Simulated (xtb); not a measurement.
C₂₄H₂₀S₆Sn₄, SMILES [Sn]12([S][Sn]3([c]4ccccc4)[S][Sn]([S][Sn]([c]4ccccc4)([S]2)[S]3)([c]2ccccc2)[S]1)[c]1ccccc1. All values are semi-empirical tight-binding results from xtb (GFN2-xTB unless named), good for trends rather than for accurate numbers. Geometry: GFN2-xTB. Other conformers were not sampled.

For metal compounds this method's bond lengths and energies can be far off.

Computed properties:
The orbital gap is 1.94 eV and the zero-point energy is 224.0 kcal/mol. The G − E(el) at 298.15 K (modified RRHO) is 175.0 kcal/mol.
